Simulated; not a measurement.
Consider the ligand exchange at the Si–C bond: `C[SiH](C)CO` + `BO` → `BO[SiH](C)C` + CH₃OH.

Calculated with an electronic-structure code (gas phase, PBE0-D4/def2-TZVP geometries, no zero-point term in ΔE). CCSD(T)/CBS is the MP2 limit (def2-TZVPP, def2-QZVPP) plus CCSD(T) − MP2 in def2-TZVPP, frozen cores. This one scheme is used for every species. Functionals use def2-TZVPP. B3LYP here is the variant with VWN-RPA as its local correlation; programs differ in this. One conformer a species, not always the lowest.

`C[SiH](C)CO`:

Cartesian coordinates in Å:
```
C 0.024 -1.729 -0.179
Si 0.447 0.093 -0.308
C -0.536 0.915 -1.674
C 0.066 0.932 1.347
O 0.681 0.294 2.462
H 0.228 -2.241 -1.123
H -1.034 -1.876 0.057
H 0.620 -2.229 0.590
H 1.906 0.226 -0.589
H -0.297 1.979 -1.746
H -1.611 0.822 -1.496
H -0.316 0.459 -2.643
H 0.450 1.956 1.334
H -1.023 1.019 1.490
H 0.397 -0.622 2.480
```

`BO`:

```xyz
5

B    -0.280    0.310    0.051
O     0.321   -0.719   -0.578
H    -1.204    0.821   -0.512
H     0.108    0.682    1.125
H     1.056   -1.093   -0.085
```

`BO[SiH](C)C`:

Cartesian coordinates in Å:
```
B -1.126 -0.865 -1.929
O -0.909 -1.018 -0.615
Si -0.326 -0.035 0.600
C 0.140 1.644 -0.052
C 1.120 -0.913 1.370
H -1.565 -1.798 -2.545
H -0.882 0.182 -2.474
H -1.435 0.090 1.583
H 0.487 2.276 0.772
H -0.712 2.143 -0.521
H 0.943 1.580 -0.790
H 1.941 -1.016 0.657
H 1.491 -0.359 2.237
H 0.832 -1.912 1.705
```

CH₃OH:

Z-matrix (Å, degrees):
```
C
O 1 1.409
H 1 1.097 2 112.4
H 1 1.090 2 107.0 3 -118.5
H 1 1.097 2 112.4 3 123.0
H 2 0.959 1 108.5 3 -61.6
```

```json
{"level": "PBE-D4", "ΔE (kJ/mol)": "-98.6", "difference from CCSD(T)/CBS": "16.2"}
{"level": "r2SCAN-D4", "ΔE (kJ/mol)": "-112.5", "difference from CCSD(T)/CBS": "2.3"}
{"level": "PBE0-D4", "ΔE (kJ/mol)": "-105.9", "difference from CCSD(T)/CBS": "8.9"}
{"level": "B3LYP-D4", "ΔE (kJ/mol)": "-115.7", "difference from CCSD(T)/CBS": "-0.9"}
{"level": "ωB97X-V", "ΔE (kJ/mol)": "-112.7", "difference from CCSD(T)/CBS": "2.1"}
{"level": "ωB97M-V", "ΔE (kJ/mol)": "-111.9", "difference from CCSD(T)/CBS": "2.9"}
{"level": "B2PLYP", "ΔE (kJ/mol)": "-117.7", "difference from CCSD(T)/CBS": "-2.9"}
{"level": "PBE", "ΔE (kJ/mol)": "-99.4", "difference from CCSD(T)/CBS": "15.4"}
{"level": "r2SCAN", "ΔE (kJ/mol)": "-112.7", "difference from CCSD(T)/CBS": "2.1"}
{"level": "PBE0", "ΔE (kJ/mol)": "-106.6", "difference from CCSD(T)/CBS": "8.2"}
{"level": "B3LYP", "ΔE (kJ/mol)": "-116.8", "difference from CCSD(T)/CBS": "-2.0"}
{"level": "HF/def2-TZVPP", "ΔE (kJ/mol)": "-137.7", "difference from CCSD(T)/CBS": "-22.9"}
{"level": "MP2/def2-TZVPP", "ΔE (kJ/mol)": "-115.6", "difference from CCSD(T)/CBS": "-0.8"}
{"level": "SCS-MP2/def2-TZVPP", "ΔE (kJ/mol)": "-119.1", "difference from CCSD(T)/CBS": "-4.3"}
{"level": "CCSD/def2-TZVPP", "ΔE (kJ/mol)": "-116.9", "difference from CCSD(T)/CBS": "-2.1"}
{"level": "CCSD(T)/def2-TZVPP", "ΔE (kJ/mol)": "-113.5", "difference from CCSD(T)/CBS": "1.3"}
{"level": "HF/def2-QZVPP", "ΔE (kJ/mol)": "-139.5", "difference from CCSD(T)/CBS": "-24.7"}
{"level": "MP2/def2-QZVPP", "ΔE (kJ/mol)": "-117.0", "difference from CCSD(T)/CBS": "-2.2"}
{"level": "SCS-MP2/def2-QZVPP", "ΔE (kJ/mol)": "-120.4", "difference from CCSD(T)/CBS": "-5.6"}
{"level": "HF/CBS(def2)", "ΔE (kJ/mol)": "-139.8", "difference from CCSD(T)/CBS": "-25.0"}
{"level": "MP2/CBS(def2)", "ΔE (kJ/mol)": "-116.9", "difference from CCSD(T)/CBS": "-2.1"}
{"level": "CCSD/CBS(def2)", "ΔE (kJ/mol)": "-118.2", "difference from CCSD(T)/CBS": "-3.4"}
{"level": "CCSD(T)/CBS", "ΔE (kJ/mol)": "-114.8", "difference from CCSD(T)/CBS": "0"}
```

Largest T1 diagnostic among the species: 0.014.

In def2-TZVPP, CCSD(T) changes the Hartree–Fock value by +24.2 kJ/mol (the triples alone add +3.4 kJ/mol) and MP2 changes it by +22.0 kJ/mol. From PBE to PBE0 (25 % exact exchange), in def2-TZVPP and without D4, ΔE moves by −7.2 kJ/mol.

CCSD(T)/CBS has its own doubt, a few kJ/mol and more with outer-core shells, so smaller differences from it don't rank the levels.

Wall-clock times of runs on species here (5 to 15 atoms): PBE-D4/def2-TZVPP single point (4 runs), 0.75 to 3.5 s each on 2 to 4 threads; B97M-V/def2-TZVPP single point (2 runs), 2.5 to 4.3 s each on 2 threads; r2SCAN-D4/def2-TZVPP single point (4 runs), 1.5 to 6.5 s each on 2 to 4 threads; PBE0-D4/def2-TZVP relaxation (4 runs), 3.9 to 31 s each on 2 to 4 threads; MP2/def2-QZVPP single point (2 runs), 34 to 45 s each on 4 threads; CCSD(T)/def2-TZVPP single point (4 runs), 2.5 s to 18 min each on 2 to 4 threads. The processor was Arm Neoverse V1 (where recorded). Some hosts were shared, so the times are rough. The program was a development build.
